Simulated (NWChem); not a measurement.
System meant: C4H2O3; SMILES C(#C)C1OC(O1)=O

Here is an NWChem input.

```
start job
memory heap 200 mb stack 900 mb global 1100 mb
geometry units angstroms noautosym nocenter noautoz
  C      0.612699     2.788805     0.000000
  C      0.052273     1.721168     0.000000
  C     -0.675057     0.470095     0.000000
  O     -0.265727    -0.471438    -1.022927
  C      0.092402    -1.320708     0.000000
  O      0.543152    -2.415924     0.000000
  O     -0.265727    -0.471438     1.022927
  H      1.128223     3.723420     0.000000
  H     -1.760275     0.599766     0.000000
end
basis spherical
  * library def2-svp
end
dft
  xc m06-l
  iterations 150
end
property
  shielding 8 1 2 3 4 5 6 8 9
end
task dft property
```

End of the output:

```
 Vector   28  Occ=0.000000D+00  E=-7.730816D-03
              MO Center=  1.5D-01, -1.3D+00, -1.6D-10, r^2= 1.9D+00
   Bfn.  Coefficient  Atom+Function         Bfn.  Coefficient  Atom+Function
  ----- ------------  ---------------      ----- ------------  ---------------
    60      0.598690  5 C  px                63      0.473390  5 C  px
    77     -0.368331  6 O  px                74     -0.353057  6 O  px
    31      0.288543  3 C  s                 61      0.243240  5 C  py
    46     -0.215783  4 O  px                88     -0.215783  7 O  px
    49     -0.194500  4 O  px                91     -0.194500  7 O  px

 center of mass
 --------------
 x =   0.01037252 y =  -0.10517574 z =   0.00000000

 moments of inertia (a.u.)
 ------------------
        1072.866667688199          -9.034386674960           0.000000000000
          -9.034386674960         196.273654987629           0.000000000000
           0.000000000000           0.000000000000        1030.068304685590

     Multipole analysis of the density
     ---------------------------------

     L   x y z        total         alpha         beta         nuclear
     -   - - -        -----         -----         ----         -------
     0   0 0 0     -0.000000    -25.000000    -25.000000     50.000000

     1   1 0 0     -0.462624     -0.189203     -0.189203     -0.084218
     1   0 1 0      1.548955      1.332943      1.332943     -1.116930
     1   0 0 1      0.000000      0.000000      0.000000      0.000000

     2   2 0 0    -25.937535    -36.029946    -36.029946     46.122356
     2   1 1 0      3.059130     -3.483342     -3.483342     10.025814
     2   1 0 1      0.000000      0.000000      0.000000      0.000000
     2   0 2 0    -27.253936   -264.858156   -264.858156    502.462375
     2   0 1 1     -0.000000     -0.000000     -0.000000      0.000000
     2   0 0 2    -31.140703    -45.463864    -45.463864     59.787024

          -----------------------------------------
          Chemical Shielding Tensors (GIAO, in ppm)
          -----------------------------------------

 ------------------------------------------------------------------------
  xm06: d2 not coded                    0
 ------------------------------------------------------------------------
 ------------------------------------------------------------------------
  current input line :
    24: task dft property
 ------------------------------------------------------------------------
 ------------------------------------------------------------------------
 This error has not yet been assigned to a category
 ------------------------------------------------------------------------
 For more information see the NWChem manual at https://nwchemgit.github.io

0: xm06: d2 not coded:Received an Error in Communication
```

Question: Can this run be used? If not, why, and what is the fix?

Answer: The program stopped with an error. Cause: this functional's second derivatives, which shieldings need, aren't coded here; the fix takes a hybrid GGA instead. This input runs:
```
start job
memory heap 200 mb stack 900 mb global 1100 mb
geometry units angstroms noautosym nocenter noautoz
  C      0.612699     2.788805     0.000000
  C      0.052273     1.721168     0.000000
  C     -0.675057     0.470095     0.000000
  O     -0.265727    -0.471438    -1.022927
  C      0.092402    -1.320708     0.000000
  O      0.543152    -2.415924     0.000000
  O     -0.265727    -0.471438     1.022927
  H      1.128223     3.723420     0.000000
  H     -1.760275     0.599766     0.000000
end
basis spherical
  C library def2-svp
  O library def2-svp
  H library def2-svp
end
dft
  xc pbe0
  iterations 150
end
property
  shielding 8 1 2 3 4 5 6 8 9
end
task dft property
```
It converges to -378.50911 Ha (PBE0/def2-SVP, GIAO).
